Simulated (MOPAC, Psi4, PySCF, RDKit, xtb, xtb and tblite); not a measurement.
Relaxed torsion scan: SMILES CCc1ccccc1N. Scanned: dihedral C1–C2–C3–C4; all other coordinates were relaxed at GFN2-xTB. Points at φ and −φ are mirror images.

Geometry of the scan point at 60° (Å):
```
20

C      2.4532     0.0895    -0.4323
C      1.5383    -0.0159     0.7888
C      0.0912     0.2323     0.4408
C     -0.5259    -0.6003    -0.4824
C     -1.8442    -0.4270    -0.8611
C     -2.5748     0.6120    -0.3117
C     -1.9776     1.4638     0.5937
C     -0.6445     1.3002     0.9752
N     -0.1161     2.1594     1.9286
H      2.3838     1.0813    -0.8758
H      2.1769    -0.6385    -1.1895
H      3.4876    -0.0888    -0.1455
H      1.6255    -1.0253     1.2029
H      1.8825     0.6722     1.5604
H      0.0373    -1.4241    -0.8973
H     -2.2967    -1.0966    -1.5769
H     -3.6067     0.7637    -0.5925
H     -2.5423     2.2822     1.0198
H     -0.6504     3.0028     2.0695
H      0.8765     2.3241     1.8836
```

Levels: GFN2-xTB (xtb and tblite); MMFF94 // GFN2-xTB (RDKit); B3LYP/def2-SVP // GFN2-xTB (Psi4); B3LYP-D3(BJ)/def2-SVP // GFN2-xTB (Psi4); PBE/def2-SVP // GFN2-xTB (Psi4); PBE-D3(BJ)/def2-SVP // GFN2-xTB (Psi4); UFF // GFN2-xTB (RDKit); PM7, restricted, heats of formation // GFN2-xTB (MOPAC); PM3, restricted, heats of formation // GFN2-xTB (MOPAC); GFN1-xTB // GFN2-xTB (xtb); RKS-B3LYP/6-31G* = restricted B3LYP/6-31G*, spherical d, density fitting // GFN2-xTB run with PySCF 2.14.0; RHF/6-31G* = restricted Hartree-Fock/6-31G*, spherical d, density fitting // GFN2-xTB run with PySCF; RKS-B3LYP/3-21G = restricted B3LYP/3-21G, density fitting // GFN2-xTB (PySCF 2.14.0); RMP2/6-31G* = restricted MP2 (frozen core)/6-31G*, spherical d // GFN2-xTB in PySCF 2.14.0.

Least-squares fit of E(φ) = a0 + Σ (a_n cos nφ + b_n sin nφ), n = 1 to 4, to the 24 scan points, in kJ/mol above the lowest point of each profile (levels whose profile four harmonics don't fit are not listed):

| method | a0 | a1 | b1 | a2 | b2 | a3 | b3 | a4 | b4 | rms of fit |
|---|---|---|---|---|---|---|---|---|---|---|
| GFN2-xTB | 8.90 | -5.74 | 0.00 | 7.46 | 0.00 | -4.43 | 0.00 | -1.08 | 0.00 | 0.58 |
| MMFF94 | 8.76 | -7.99 | 0.00 | 7.84 | 0.00 | -2.43 | 0.00 | -1.73 | 0.00 | 0.53 |
| B3LYP/def2-SVP | 8.75 | -7.87 | 0.00 | 6.45 | 0.00 | -5.52 | 0.00 | -1.47 | 0.00 | 0.91 |
| B3LYP-D3(BJ)/def2-SVP | 9.38 | -7.40 | 0.00 | 6.71 | 0.00 | -5.87 | 0.00 | -1.51 | 0.00 | 0.89 |
| PBE/def2-SVP | 8.55 | -7.56 | 0.00 | 6.07 | 0.00 | -5.63 | 0.00 | -1.53 | 0.00 | 0.91 |
| PBE-D3(BJ)/def2-SVP | 8.95 | -7.27 | 0.00 | 6.26 | 0.00 | -5.83 | 0.00 | -1.55 | 0.00 | 0.90 |
| UFF | 19.54 | -16.35 | 0.00 | 19.48 | 0.00 | -9.50 | 0.00 | -0.31 | 0.00 | 1.65 |
| PM7 | 7.85 | -5.92 | 0.00 | 7.44 | 0.00 | -2.52 | 0.00 | -1.15 | 0.00 | 0.82 |
| PM3 | 7.49 | -6.96 | 0.00 | 7.06 | 0.00 | -1.58 | 0.00 | -0.84 | 0.00 | 0.68 |
| GFN1-xTB | 7.22 | -4.88 | 0.00 | 6.52 | 0.00 | -3.41 | 0.00 | -0.29 | 0.00 | 0.44 |
| RKS-B3LYP/6-31G* | 8.76 | -8.04 | 0.00 | 6.75 | 0.00 | -5.47 | 0.00 | -1.20 | 0.00 | 0.92 |
| RHF/6-31G* | 9.60 | -9.02 | 0.00 | 7.84 | 0.00 | -5.49 | 0.00 | -1.34 | 0.00 | 0.89 |
| RKS-B3LYP/3-21G | 11.29 | -7.35 | 0.00 | 8.39 | 0.00 | -6.58 | 0.00 | -1.26 | 0.00 | 1.09 |
| RMP2/6-31G* | 9.71 | -8.22 | 0.00 | 7.70 | 0.00 | -6.14 | 0.00 | -0.73 | 0.00 | 0.98 |
